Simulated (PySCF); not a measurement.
Below is a simulated gas-phase C 1s photoelectron spectrum of `CN(C)C(=O)[SiH2]O[SiH2][SiH3]`.

Every computed line was given a Gaussian of 0.6 eV full width at half maximum and an area set by the number of equivalent atoms; the highest printed point is 100. The calculation used delta-SCF UKS SCAN, pcX-2 on the ionised atom, pcseg-1 elsewhere, spin-free X2C in PySCF.

binding energy (eV), intensity and a bar:
```
    290.8          0 
    290.9          1 
    291.0          3 #
    291.1          7 ##
    291.2         17 #####
    291.3         32 ##########
    291.4         54 ################
    291.5         77 #######################
    291.6         95 ############################
    291.7        100 ##############################
    291.8         90 ###########################
    291.9         70 #####################
    292.0         48 ##############
    292.1         30 #########
    292.2         22 ######
    292.3         22 #######
    292.4         30 #########
    292.5         40 ############
    292.6         48 ##############
    292.7         50 ###############
    292.8         44 #############
    292.9         34 ##########
    293.0         22 #######
    293.1         12 ####
    293.2          6 ##
    293.3          2 #
    293.4          1 
    293.5          0
```

Task: How many maxima does the curve show, and how many computed lines lie under it?

Result: The curve has 2 maxima (at 291.7 and 292.7 eV). Under it lie 2 lines from 2 inequivalent carbon sites.

Task: Decompose the envelope and assign each component. Numbering: `[CH3:1][N:2]([CH3:3])[C:4](=[O:5])[SiH2:6][O:7][SiH2:8][SiH3:9]`.

Result: 
```tsv
position (eV)	relative area	line	atoms	environment
291.68	2	C 1s	C1/C3	N-methyl carbon
292.67	1	C 1s	C4	carbonyl carbon
```

Task: What are the centre and the root-mean-square width of the whole band?

Result: The area-weighted mean of the lines is 292.01 eV. Their own spread about it is 0.47 eV (rms) and each Gaussian has σ = 0.6/2.355 = 0.25 eV; the variances add, which gives 0.53 eV.

The listed C 1s values span 0.99 eV, from C1/C3 (bonded to N and 3 H) to C4 (bonded to O (double bond), N and Si).

Shake-up satellites, vibrational structure and lifetime widths aren't simulated. One atom of each set of topologically equivalent atoms was ionised and stands for the set; in this conformer not all members are related by symmetry, and their own values weren't computed. Isolated species at its PBE0-D3(BJ)/def2-SVP geometry (one conformer only).

Shape of the structure used: `[CH3:1][N:2]([CH3:3])[C:4](=[O:5])[SiH2:6][O:7][SiH2:8][SiH3:9]`: C1–N2–C4–O5 0°, N2–C4–Si6–O7 -1°, C4–Si6–O7–Si8 -164°, Si6–O7–Si8–Si9 29°.

The PySCF run behind this (22 atoms in its input) needed 2.9 min (wall time) on one thread of Arm Neoverse V2, with a peak memory of 1.1 GiB. The host was shared, so the time is rough.
